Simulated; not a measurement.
Po V, 80 electrons, occupied as [Xe] 4f14 5d10 6s1 5f1 (not the ground configuration).

Calculated with a radial shooting solver on a logarithmic mesh with Libxc functionals: scalar-relativistic Kohn-Sham, PBE, spin-polarised, spherical densities, finite nucleus; open shells are filled with parallel spins first (spin-orbit coupling, left out, can overturn this in heavy ions); Fermi nuclear charge, rms radius 5.5628 fm.

Energy parts (hartree):
total: -22181.0713
kinetic: 25229.6547
electron-nucleus: -55367.8339
Hartree: 8358.5283
exchange-correlation: -401.4204

Orbitals (lengths in bohr, moments of r in powers of bohr; r(max) is where P^2 peaks; r(90%) holds 90 % of the orbital's charge):
orbital,occ.,eigenvalue (hartree),r(90%),r(max),<1/r>,<r>
1s up,1,-3427.052,0.0285,0.009481,105.2,0.01554
1s down,1,-3427.051,0.0285,0.009481,105.2,0.01554
2s up,1,-619.8985,0.102,0.05526,24.73,0.06539
2s down,1,-619.8979,0.102,0.05526,24.73,0.06539
2p up,3,-529.2430,0.0974,0.04622,21.54,0.05967
2p down,3,-529.2424,0.0974,0.04622,21.54,0.05967
3s up,1,-151.6654,0.248,0.1559,9.161,0.1687
3s down,1,-151.6639,0.248,0.1559,9.161,0.1687
3p up,3,-125.8411,0.256,0.1565,8.241,0.1711
3p down,3,-125.8395,0.256,0.1565,8.241,0.1711
3d up,5,-100.2447,0.240,0.1275,7.718,0.1551
3d down,5,-100.2434,0.240,0.1275,7.718,0.1551
4s up,1,-36.49577,0.530,0.3496,3.958,0.3701
4s down,1,-36.49393,0.530,0.3496,3.958,0.3701
4p up,3,-28.03145,0.572,0.3697,3.546,0.3953
4p down,3,-28.02952,0.572,0.3697,3.546,0.3953
4d up,5,-18.46218,0.615,0.3748,3.193,0.4142
4d down,5,-18.46003,0.615,0.3748,3.193,0.4142
4f up,7,-7.95771,0.676,0.3346,2.815,0.4288
4f down,7,-7.95519,0.676,0.3346,2.815,0.4287
5s up,1,-7.89258,1.15,0.7529,1.693,0.8092
5s down,1,-7.88680,1.15,0.7529,1.694,0.8086
5p up,3,-5.48127,1.32,0.8392,1.455,0.9196
5p down,3,-5.47145,1.32,0.8389,1.458,0.9176
5d up,5,-2.78684,1.71,0.9955,1.131,1.156
5d down,5,-2.76206,1.70,0.9924,1.139,1.147
5f up,1,-0.82063,3.88,2.014,0.5091,2.478
6s up,1,-2.06168,2.65,1.716,0.6892,1.872
6s down,0,-1.99598,2.65,1.708,0.6920,1.867

The highest occupied level is 5f up at -22.330 eV. The configuration is held as typed, so some empty levels lie below it. Summed over all electrons, <r^2> = 40.45 bohr^2, which gives a Langevin (diamagnetic) susceptibility term of -32 x 10^-6 cm^3/mol. The spin density at the nucleus is 491.6 e/bohr^3 (1s 1.5, 2s 0.5, 3s -0.1, 4s 0.1, 5s -2.9, 6s 492.5).

The calculation behind this needed 0.33 s (wall time) on one thread (processor not recorded).
